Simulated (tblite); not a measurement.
Species: C4H8O3Si.
Atom-mapped SMILES: `[O:1]=[C:2]1[CH2:3][O:4][C@H:5]([CH2:6][OH:7])[SiH2:8]1` (hydrogens: H9, H10 on C3; H11 on C5; H12, H13 on C6; H14 on O7; H15, H16 on Si8)

Computed with GFN2-xTB (tblite), gas phase: L-BFGS steps from a force-field or distance-geometry start until the largest atomic force falls under 0.01 eV/Å.

Step 10: E = -721.7829 eV
```
atom  x, y, z in Å  |  force x, y, z in eV/Å
O1      3.1563    0.9880   -0.1898   -0.090  -0.009  -0.030
C2      1.9973    0.6606   -0.1808    0.067  -0.002   0.027
C3      0.8368    1.6441   -0.2314    0.116  -0.004   0.010
O4     -0.3526    1.0481    0.1992    0.013   0.004  -0.018
C5     -0.5146   -0.2942   -0.2878   -0.009  -0.042  -0.011
C6     -1.6083   -0.9381    0.5580    0.019   0.007  -0.023
O7     -2.8553   -0.3302    0.3586   -0.024  -0.010  -0.014
Si8     1.2174   -1.1060   -0.1540   -0.065   0.019  -0.034
H9      1.0237    2.5075    0.4089   -0.015   0.038   0.038
H10     0.7673    2.0008   -1.2744   -0.056  -0.064   0.001
H11    -0.8805   -0.2483   -1.3274    0.050   0.027   0.003
H12    -1.7157   -1.9870    0.2694   -0.051   0.037   0.049
H13    -1.3175   -0.8805    1.6170   -0.008  -0.025  -0.019
H14    -2.7254    0.6217    0.4513   -0.012  -0.011   0.026
H15     1.4270   -1.7918    1.1175    0.017   0.040  -0.031
H16     1.5366   -1.8857   -1.3456    0.048  -0.003   0.028
```

Step 11: E = -721.7841 eV
```
atom  x, y, z in Å  |  force x, y, z in eV/Å
O1      3.1577    0.9900   -0.1920   -0.087  -0.024  -0.022
C2      1.9994    0.6605   -0.1792    0.048   0.011   0.009
C3      0.8384    1.6437   -0.2299    0.081  -0.012   0.010
O4     -0.3525    1.0467    0.1976    0.033   0.014   0.025
C5     -0.5135   -0.2961   -0.2888   -0.037   0.002  -0.008
C6     -1.6084   -0.9380    0.5568   -0.003   0.012  -0.005
O7     -2.8561   -0.3299    0.3597   -0.017  -0.008  -0.027
Si8     1.2179   -1.1061   -0.1550   -0.049   0.044  -0.029
H9      1.0237    2.5080    0.4114   -0.024   0.010   0.001
H10     0.7654    1.9953   -1.2746   -0.029  -0.041   0.016
H11    -0.8806   -0.2455   -1.3268    0.049   0.003  -0.031
H12    -1.7195   -1.9867    0.2704   -0.039   0.028   0.039
H13    -1.3170   -0.8799    1.6151   -0.002  -0.026  -0.005
H14    -2.7294    0.6225    0.4521    0.002  -0.018   0.028
H15     1.4280   -1.7896    1.1157    0.020   0.022   0.000
H16     1.5390   -1.8860   -1.3439    0.053  -0.018   0.000
```

Step 12: E = -721.7849 eV
```
atom  x, y, z in Å  |  force x, y, z in eV/Å
O1      3.1579    0.9914   -0.1939   -0.030  -0.029  -0.015
C2      2.0008    0.6603   -0.1781    0.007   0.010  -0.006
C3      0.8407    1.6432   -0.2287    0.018  -0.011   0.011
O4     -0.3514    1.0459    0.1972    0.033   0.014   0.051
C5     -0.5134   -0.2972   -0.2896   -0.039   0.039  -0.005
C6     -1.6087   -0.9375    0.5559   -0.022   0.013   0.007
O7     -2.8570   -0.3299    0.3600   -0.010  -0.004  -0.030
Si8     1.2171   -1.1057   -0.1562   -0.019   0.038  -0.019
H9      1.0231    2.5086    0.4131   -0.021  -0.007  -0.023
H10     0.7638    1.9910   -1.2744   -0.004  -0.022   0.021
H11    -0.8799   -0.2436   -1.3270    0.040  -0.007  -0.050
H12    -1.7228   -1.9859    0.2717   -0.029   0.009   0.025
H13    -1.3166   -0.8800    1.6138    0.000  -0.018   0.006
H14    -2.7319    0.6226    0.4531    0.007  -0.017   0.028
H15     1.4291   -1.7877    1.1144    0.018   0.014   0.012
H16     1.5417   -1.8865   -1.3426    0.052  -0.022  -0.013
```

Step 13: E = -721.7855 eV
```
atom  x, y, z in Å  |  force x, y, z in eV/Å
O1      3.1579    0.9922   -0.1956    0.030  -0.027  -0.010
C2      2.0017    0.6602   -0.1774   -0.028   0.001  -0.016
C3      0.8427    1.6425   -0.2276   -0.038  -0.005   0.012
O4     -0.3499    1.0453    0.1980    0.018   0.005   0.062
C5     -0.5141   -0.2973   -0.2904   -0.025   0.052  -0.002
C6     -1.6093   -0.9369    0.5554   -0.031   0.009   0.009
O7     -2.8579   -0.3300    0.3596   -0.007   0.003  -0.026
Si8     1.2161   -1.1047   -0.1574    0.007   0.012  -0.008
H9      1.0223    2.5089    0.4139   -0.013  -0.010  -0.033
H10     0.7626    1.9873   -1.2739    0.012  -0.007   0.017
H11    -0.8787   -0.2424   -1.3281    0.030  -0.006  -0.051
H12    -1.7259   -1.9850    0.2730   -0.018  -0.008   0.011
H13    -1.3162   -0.8803    1.6129   -0.002  -0.008   0.011
H14    -2.7338    0.6224    0.4544    0.006  -0.011   0.028
H15     1.4303   -1.7859    1.1137    0.013   0.015   0.009
H16     1.5447   -1.8873   -1.3419    0.046  -0.017  -0.011
```

**Question.** Estimate the geometry and energy of step 14. (The exact step hangs on the optimiser's Hessian estimate; all steps are aligned on step 13, rigid shifts and turns removed.)

**Answer.** E = -721.7861 eV, largest force 0.072 eV/Å
```
atom  x, y, z in Å  |  force x, y, z in eV/Å
O1      3.1581    0.9923   -0.1975    0.067  -0.022  -0.007
C2      2.0024    0.6602   -0.1770   -0.046  -0.010  -0.023
C3      0.8441    1.6417   -0.2263   -0.071   0.002   0.010
O4     -0.3484    1.0449    0.2001   -0.003  -0.009   0.061
C5     -0.5152   -0.2965   -0.2912   -0.003   0.040   0.001
C6     -1.6105   -0.9362    0.5549   -0.029   0.003   0.003
O7     -2.8591   -0.3300    0.3587   -0.006   0.008  -0.017
Si8     1.2154   -1.1036   -0.1587    0.022  -0.019   0.000
H9      1.0212    2.5090    0.4140   -0.002  -0.002  -0.032
H10     0.7616    1.9834   -1.2730    0.020   0.007   0.006
H11    -0.8769   -0.2412   -1.3302    0.018   0.004  -0.034
H12    -1.7293   -1.9843    0.2746   -0.006  -0.017  -0.003
H13    -1.3159   -0.8808    1.6122   -0.008   0.004   0.009
H14    -2.7356    0.6220    0.4563    0.003  -0.002   0.027
H15     1.4318   -1.7838    1.1131    0.007   0.019   0.001
H16     1.5486   -1.8883   -1.3414    0.037  -0.005  -0.002
```

The energy changes by -0.0006 eV. The first-order estimate −F·Δx gives -0.0008 eV and the mean of the old and new forces, exact on a quadratic surface, -0.0006 eV. The step makes an angle of 58° with the force vector and moves no atom by more than 0.004 Å.

The cost below is that of the whole relaxation. On Arm Neoverse V2, one thread (shared host), this took 0.39 s of wall time.
